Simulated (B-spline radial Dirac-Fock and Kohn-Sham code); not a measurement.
Subshell photoionisation cross sections of Fr⁷⁺ against photon energy

System: Fr⁷⁺, configuration [Xe] 4f14 5d10 6s2.

The run's input, task.json:

```json
{"items": [{
  "Z": 87,
  "q": 7,
  "cfg": [[1, 0, 2], [2, 0, 2], [2, 1, 6], [3, 0, 2], [3, 1, 6], [3, 2, 10], [4, 0, 2], [4, 1, 6], [4, 2, 10], [4, 3, 14], [5, 0, 2], [5, 1, 6], [5, 2, 10], [6, 0, 2]],
  "A": 223,
  "rrms": 5.6951,
  "do": ["binding", "quiet", "photo"],
  "hv": [39.3, 51.3, 79.6, 100, 300, 322.0, 600, 2310.0, 2984.4, 5414.7, 6000, 22162.9, 25400.0, 72800.0, 137000.0, 150000]
}]}
```

Launch: `python xray_run.py task.json out`

Level of theory: a relativistic central-field model (Hartree-Slater potential of the initial state, Latter tail, multipole expansion of the photon field, Dirac-Fock thresholds); a radial finite-basis atomic code. Values are in kb; a dash marks an energy below the computed threshold. Values for outer subshells far above threshold carry numerical ripple of a few per cent.

| hν (eV) | 4s | 4p1/2 | 4f5/2 | 4f7/2 | 5s |
| --- | --- | --- | --- | --- | --- |
| 600 | – | – | 1530 | 2030 | 30.8 |
| 2310 | 16.2 | 18.8 | 53.8 | 67.8 | 4.52 |
| 2984.4 | 11.2 | 13.7 | 23.1 | 28.9 | 3.00 |
| 5414.7 | 4.31 | 5.55 | 2.74 | 3.37 | 1.08 |
| 6000 | 3.60 | 4.63 | 1.85 | 2.27 | 0.901 |
| 22162.9 | 0.304 | 0.308 | 0.00817 | 0.00952 | 0.0735 |
| 25400 | 0.229 | 0.222 | 0.00445 | 0.00515 | 0.0555 |
| 72800 | 0.0223 | 0.0144 | 3.68e-05 | 4.00e-05 | 0.00536 |
| 137000 | 0.00488 | 0.00247 | 2.12e-06 | 2.20e-06 | 0.00117 |
| 150000 | 0.00391 | 0.00191 | 1.42e-06 | 1.46e-06 | 0.000940 |

At 150000 eV the multipoles beyond E1 give 22.6 % of 4s, 40.5 % of 4p1/2, 81.6 % of 4f5/2, 80.3 % of 4f7/2, 22.7 % of 5s.
